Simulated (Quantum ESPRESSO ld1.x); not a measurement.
The numbers below are computed, except where a source is named.
Question: The aim is neutral neptunium in [Rn] 5f4 6d1 7s2. This ld1.x (Quantum ESPRESSO 7.5) run was made with `OMP_NUM_THREADS=1 ld1.x < ld1.in > ld1.out`. Can the result be used? Name any fault.

```
 &input
    zed=93.0,
    iswitch=1,
    rel=2,
    dft='PBE',
    config='[Rn] 5f4 6d1 7s2 5g1',
    lsmall=.true.,
    prefix='ld1',
    max_out_wfc=37,
    file_charge='ld1.rho',
 /
```

Output (excerpt):

```
     Program LD1 v.7.5 starts

 %%%%%%%%%%%%%%%%%%%%%%%%%%%%%%%%%%%%%%%%%%%%%%%%%%%%%%%%%%%%%%%%%%%%%%%%%%%%%%
     Error in routine el_config (19):
     l not found:G
 %%%%%%%%%%%%%%%%%%%%%%%%%%%%%%%%%%%%%%%%%%%%%%%%%%%%%%%%%%%%%%%%%%%%%%%%%%%%%%

     stopping ...
```

Answer: No (refused). The line at issue: config='[Rn] 5f4 6d1 7s2 5g1'. The program stops in el_config with "l not found:G": the config string knows s, p, d and f alone. The sound input gives -28879.51 hartree.
